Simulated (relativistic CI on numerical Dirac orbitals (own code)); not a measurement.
# Electric-dipole transitions in Ra16+

Computed by Dirac-Coulomb-Breit CI, orbitals from a KLI potential per configuration, QED by a radiative potential, unscaled Slater integrals (own radial code, finite nucleus).

Configurations in the expansion (outside the closed core [Kr] 4d10 4f14): 5s2 5p6 5d4, 5s2 5p6 5d3 5f, 5s2 5p5 5d5, 5s2 5p6 5d3 6s, 5s2 5p6 5d3 5g, 5s2 5p6 5d3 6p, 5s 5p6 5d5, 5s2 5p6 5d2 5f 6s, 5s2 5p6 5d2 6s 6p, 5s2 5p6 5d3 6d, 5s 5p6 5d4 5f, 5s2 5p6 5d2 6s2, 5s2 5p6 5d 5f 6s2, 5s2 5p6 5d 5g 6s2, 5s2 5p6 5d 6s2 6p, 5p6 5d6, 5p5 5d7. Double excitations out of closed p, d and f shells are left out; levels of such configurations are missing from the list, as are those of other unlisted configurations, and high levels can miss mixing partners.

```tsv
λ vac (Å)	Lower	Upper	A (s⁻¹)	E lower (eV)	E upper (eV)
114.37	5s2 5p6 5d4 5D_1 [2]	5s2 5p5 5d5 3P°_2 [200]	1.42e+10	5.036	113.440
115.19	5s2 5p6 5d4 3P_0 [1]	5s2 5p6 5d3 6p 3D°_1 [142]	5.31e+10	0.000	107.635
115.34	5s2 5p6 5d4 5D_1 [2]	5s2 5p6 5d3 6p 5F°_2 [192]	1.23e+10	5.036	112.527
115.46	5s2 5p6 5d4 5D_1 [2]	5s2 5p6 5d3 6p 3D°_2 [190]	1.04e+10	5.036	112.417
117.97	5s2 5p6 5d4 5D_3 [5]	5s2 5p5 5d5 3P°_2 [200]	3.09e+10	8.346	113.440
118.50	5s2 5p6 5d4 3F_4 [4]	5s2 5p6 5d3 6p 5G°_3 [189]	7.23e+09	7.786	112.413
120.15	5s2 5p6 5d4 3F_4 [4]	5s2 5p6 5d3 5f 3G°_3 [174]	8.72e+09	7.786	110.977
121.90	5s2 5p6 5d4 5D_1 [2]	5s2 5p5 5d5 3D°_2 [135]	1.27e+10	5.036	106.744
126.10	5s2 5p6 5d4 3F_4 [4]	5s2 5p6 5d3 5f 5I°_5 [130]	1.38e+10	7.786	106.108
127.38	5s2 5p6 5d4 3H_5 [10]	5s2 5p6 5d3 5f 5G°_4 [182]	1.11e+10	14.181	111.516
127.59	5s2 5p6 5d4 5D_3 [5]	5s2 5p6 5d3 5f 5G°_2 [124]	9.78e+09	8.346	105.523
128.38	5s2 5p6 5d4 5D_4 [7]	5s2 5p6 5d3 5f 3G°_3 [156]	9.70e+09	12.743	109.318
128.90	5s2 5p6 5d4 3F_4 [4]	5s2 5p5 5d5 5D°_3 [110]	1.71e+10	7.786	103.974
129.12	5s2 5p6 5d4 5D_3 [5]	5s2 5p5 5d5 5D°_2 [113]	1.03e+10	8.346	104.366
130.24	5s2 5p6 5d4 3F_4 [4]	5s2 5p5 5d5 3F°_3 [101]	9.57e+09	7.786	102.984
546.38	5s2 5p6 5d3 6s 5F_3 [38]	5s2 5p6 5d3 6p 5F°_2 [192]	2.23e+09	89.836	112.527
549.10	5s2 5p6 5d3 6s 5F_1 [35]	5s2 5p6 5d3 6p 5G°_2 [136]	2.26e+09	84.291	106.871
549.16	5s2 5p6 5d3 6s 5F_3 [38]	5s2 5p6 5d3 6p 5G°_3 [189]	2.34e+09	89.836	112.413
550.39	5s2 5p6 5d3 6s 5F_2 [36]	5s2 5p6 5d3 6p 3D°_1 [142]	5.39e+09	85.108	107.635
561.56	5s2 5p6 5d3 6s 5F_2 [40]	5s2 5p6 5d3 6p 5G°_3 [189]	1.98e+09	90.334	112.413
```

Terms are leading LS components. Brackets give the number of a level in order of energy, since labels repeat. The list gives strong lines, with weight on those to low levels, without lines whose two gauges differ by over a factor of 2.5, among the lowest 200 of 2221 levels, so that lines to higher ones, which can be the strongest, are missing. Levels whose partners in the same complex of configurations lie outside the list can be far off, and so can their lines. Rates are taken at the computed energies, electric ones in the length gauge.

At this charge energies of transitions that change n are usually good to better than 1 %, and those within a shell (Δn = 0) to a few per cent. Terms inside the open d or f shell come out 10 to 20 % too wide with unscaled integrals.

LS names give the leading component of a level, which can be under half, so a name can repeat, a term be missing and a line seem to break the LS rules.

Time and hardware: the calculation behind this took 3.9 s of wall time on one thread of Arm Neoverse N1. The host was shared with other jobs, which can slow a run.
